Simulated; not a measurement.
Mc, configuration [Rn] 5f14 6d10 7s1.5 7p3.5 (fractional occupations, a model configuration). Calculated with a radial shooting solver on a logarithmic mesh with Libxc functionals: Dirac Kohn-Sham, PBEsol, spin-unpolarised, spherical densities, finite nucleus; open shells are shared between the two j in proportion to 2j + 1; Fermi nuclear charge, rms radius 6.1 fm (estimated from 0.836 A^(1/3) + 0.57 fm).

X-ray form factor f0, the Fourier transform of the density (f0(0) = 115):

sin(theta)/lambda (1/angstrom)  f0 (electrons)
0.05                                   113.297
0.1                                    109.097
0.15                                   103.864
0.2                                     98.411
0.25                                    93.067
0.3                                     87.980
0.4                                     78.824
0.5                                     71.051
0.6                                     64.466
0.8                                     54.002
1                                       46.204
1.25                                    39.104
1.5                                     33.898
2                                       26.132

Cost: the calculation behind this took 0.23 s of wall time on one thread (processor not recorded).
